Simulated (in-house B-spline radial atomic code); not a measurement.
Response and correlation along the 80-electron series, closed shell [Xe] 4f14 5d10 6s2; the second-order energy is extrapolated in partial waves. Computed with an all-electron radial atomic-structure program (B-spline basis): relativistic RPA and second-order many-body perturbation theory on Dirac-Hartree-Fock.

| ion | Z | dipole polarisability (bohr³) | quadrupole polarisability (bohr⁵) | ratio of RPA to uncoupled dipole | second order correlation energy (Eh) | C6 of two such ions (Eh bohr⁶) |
| --- | --- | --- | --- | --- | --- | --- |
| Ac9+ | 89 | 3.0316 | 3.3331 | 0.87269 | -5.805 | 10.717 |
| Th10+ | 90 | 2.5882 | 2.586 | 0.86761 | -5.8237 | 8.5481 |
| Pa11+ | 91 | 2.2303 | 2.0379 | 0.86313 | -5.8424 | 6.9075 |
| U12+ | 92 | 1.938 | 1.6281 | 0.85921 | -5.8615 | 5.6462 |
| Np13+ | 93 | ? | ? | ? | ? | ? |
| Pu14+ | 94 | ? | ? | ? | ? | ? |
| Am15+ | 95 | 1.3217 | 0.88443 | 0.8498 | -5.9199 | 3.2565 |
| Cm16+ | 96 | 1.1757 | 0.73405 | 0.84726 | -5.9394 | 2.7513 |
| Bk17+ | 97 | 1.0506 | 0.6136 | 0.845 | -5.9593 | 2.3393 |
| Cf18+ | 98 | 0.94262 | 0.51618 | 0.84296 | -5.9795 | 2.0003 |
| Es19+ | 99 | ? | ? | ? | ? | ? |
| Fm20+ | 100 | 0.76695 | 0.37143 | 0.83947 | -6.02 | 1.4846 |
| Md21+ | 101 | 0.69509 | 0.31739 | 0.83798 | -6.0404 | 1.2876 |
| No22+ | 102 | 0.63176 | 0.27239 | 0.83663 | -6.061 | 1.1212 |

(1) Fill in the row of Np13+.

(2) Fill in the row of Pu14+.

(3) Fill in the row of Es19+.

(4) How fast does the dipole polarisability fall along the series?

Results:

(1) dipole polarisability (bohr³): 1.6954; quadrupole polarisability (bohr⁵): 1.3155; ratio of RPA to uncoupled dipole: 0.85569; second order correlation energy (Eh): -5.8807; C6 of two such ions (Eh bohr⁶): 4.6602.

(2) dipole polarisability (bohr³): 1.4929; quadrupole polarisability (bohr⁵): 1.0739; ratio of RPA to uncoupled dipole: 0.8526; second order correlation energy (Eh): -5.9003; C6 of two such ions (Eh bohr⁶): 3.8808.

(3) dipole polarisability (bohr³): 0.84882; quadrupole polarisability (bohr⁵): 0.43672; ratio of RPA to uncoupled dipole: 0.84112; second order correlation energy (Eh): -5.9997; C6 of two such ions (Eh bohr⁶): 1.7192.

(4) From 3.032 to 0.6318 bohr³; a fit of its logarithm against log Z from Z = 89 to 102 has slope -11.41.

Timing: 14 timed runs behind this took 12 to 30 s of wall time each (median 21 s), on one thread (processor not recorded).
